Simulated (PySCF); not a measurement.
Isomers of C4H13ClSi3, one GFN2-xTB conformer each. Single-point energies are computed at PBE0/pcSseg-1 (PySCF, gas phase, no added dispersion term), electronic only.

| SMILES | GFN2-xTB relative energy (kJ/mol) |
| --- | --- |
| [SiH3]C[SiH2]/C=C\[SiH2]CCl | 163.0 |
| C=C(C)C[SiH2][SiH2][SiH2]Cl | 0.0 |

Conformers: `[SiH3:1][CH2:2][SiH2:3]/[CH:4]=[CH:5]\[SiH2:6][CH2:7][Cl:8]` with Si1–C2–Si3–C4 -179°, C2–Si3–C4–C5 -81°, C4–C5–Si6–C7 -83°, C5–Si6–C7–Cl8 -58°; `[CH2:1]=[C:2]([CH3:3])[CH2:4][SiH2:5][SiH2:6][SiH2:7][Cl:8]` with C1–C2–C4–Si5 -97°, C2–C4–Si5–Si6 51°, C4–Si5–Si6–Si7 61°, Si5–Si6–Si7–Cl8 173°.

Task: What does PBE0/pcSseg-1 give for the same structures?

Result: 
| SMILES | PBE0/pcSseg-1 E (Eh) | PBE0/pcSseg-1 (kJ/mol) | GFN2-xTB (kJ/mol) | point group |
| --- | --- | --- | --- | --- |
| C=C(C)C[SiH2][SiH2][SiH2]Cl | -1488.16674 | 0.0 | 0.0 | C1 |
| [SiH3]C[SiH2]/C=C\[SiH2]CCl | -1488.11506 | 135.7 | 163.0 | C1 |

Both levels put the same isomer lowest. As drawn, the lower has an Si–Si bond, which the higher lacks.

Task: Which frontier levels, dipoles and rotational constants go with these structures?

Result: 
| SMILES | HOMO (eV, PBE0/pcSseg-1) | LUMO (eV) | dipole (D) | A, B, C (MHz) |
| --- | --- | --- | --- | --- |
| C=C(C)C[SiH2][SiH2][SiH2]Cl | -7.10 | -0.91 | 2.42 | 1745, 431.1, 388.1 |
| [SiH3]C[SiH2]/C=C\[SiH2]CCl | -7.80 | -1.24 | 1.71 | 2092, 338.2, 328.4 |

Time and hardware: of two timed runs behind this (PBE0/pcSseg-1 NMR shielding; inputs of 21 atoms), the shorter took 90 s of wall time and the longer 1.9 min, on one thread of Arm Neoverse N1. The hosts were shared with other jobs.
